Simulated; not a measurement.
Ideal-gas functions of CH4I2OZr, SMILES `[CH3][Zr]([OH])([I])[I]` at 800 K and 1 bar, from a frequency run at PBE0-D4/def2-TZVP.

Molar mass 377.07 g/mol, point group Cs (symmetry number 1), electronic degeneracy 1, moments of inertia 402.663, 1412.789, 1634.547 u Å². Harmonic wavenumbers (cm⁻¹, unscaled): 46, 86, 103, 106, 117, 146, 207, 256, 268, 293, 465, 508, 530, 750, 1166, 1402, 1405, 3014, 3107, 3108, 3977.

Use S(trans) = R[1.5 ln M + 2.5 ln T − 1.1517]; rotational temperatures θ = 24.2544 K / I; S(rot) = R[ln(√π/σ · √(T³/θAθBθC)) + 1.5]; for each mode x = 1.438777 ν̃/T, S = R[x/(eˣ − 1) − ln(1 − e⁻ˣ)] and H = RT x/(eˣ − 1); 1 cm⁻¹ = 0.0119627 kJ/mol; R = 8.31446 J/(mol·K).

Q: By hand: the entropy, in J/(mol·K).

A: Translation 203.4. Rotation: θ = 0.0602, 0.0172, 0.0148 K, giving 146.7. Vibration, mode by mode: 29.04, 23.84, 22.35, 22.11, 21.29, 19.46, 16.58, 14.84, 14.46, 13.74, 10.04, 9.35, 9.02, 6.43, 3.53, 2.53, 2.52, 0.24, 0.21, 0.21, 0.05, in all 241.8. Electronic 0.0. Sum 591.9 J/(mol·K).

Q: By hand: H − E and G − E in kJ/mol, counted from the electronic energy.

A: Zero-point energy ½ × 21060 × 0.0119627 = 126.0; thermal vibration 78.2; translation, rotation and pV give 4 RT = 26.6. H − E = 230.8 kJ/mol, and G − E = 230.8 − 800 × 591.9/1000 = -242.7 kJ/mol.

Vibration gives 41 % of the entropy, 138.1 J/(mol·K) of it from the modes under 150 cm⁻¹: soft modes count most, and the harmonic formula is weakest for them. The sum counts one conformer and one mirror image; others add a mixing term.

Wall-clock times of runs on this molecule (9 atoms): PBE0-D4/def2-TZVP relaxation, 30 s; PBE0-D4/def2-TZVP vibrational analysis, 74 s. They ran on one NVIDIA H100 GPU, with 2 threads of AMD EPYC 7R13. The hosts and some GPUs were shared with other jobs. The program was a development build.
